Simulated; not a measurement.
Exchange energies: the exact (Fock) value of the Kohn-Sham orbitals and density-functional approximations, as 100 (|E| - |E exact|)/|E exact|, negative where the magnitude is too small. Species: Og [Rn] 5f14 6d10 7s2 7p6; Hg2+ [Xe] 4f14 5d10. Method: non-relativistic Kohn-Sham, exchange-only B88, spin-polarised, spherical densities, point nucleus; computed with a radial shooting solver on a logarithmic mesh with Libxc functionals. Every spin shell is full or empty, so the densities are truly spherical. Functionals are evaluated on that one density, not self-consistently.

[
 {"functional": "exact (hartree)", "Og": "-645.709", "Hg2+": "-344.713"},
 {"functional": "LDA", "Og": "-3.22", "Hg2+": "-3.80"},
 {"functional": "PBEsol", "Og": "-1.57", "Hg2+": "-1.79"},
 {"functional": "RPBE", "Og": "-0.27", "Hg2+": "-0.22"},
 {"functional": "PW91", "Og": "0.00", "Hg2+": "+0.05"},
 {"functional": "PW86", "Og": "-0.54", "Hg2+": "-0.39"},
 {"functional": "EV93", "Og": "-0.64", "Hg2+": "-0.50"},
 {"functional": "MS2", "Og": "-0.71", "Hg2+": "-0.66"},
 {"functional": "TASK", "Og": "-1.60", "Hg2+": "-1.81"},
 {"functional": "MVS", "Og": "-0.02", "Hg2+": "+0.09"}
]

Run times: of two timed runs behind this, the shorter took 0.4 s of wall time and the longer 0.52 s, on one thread (processor not recorded).
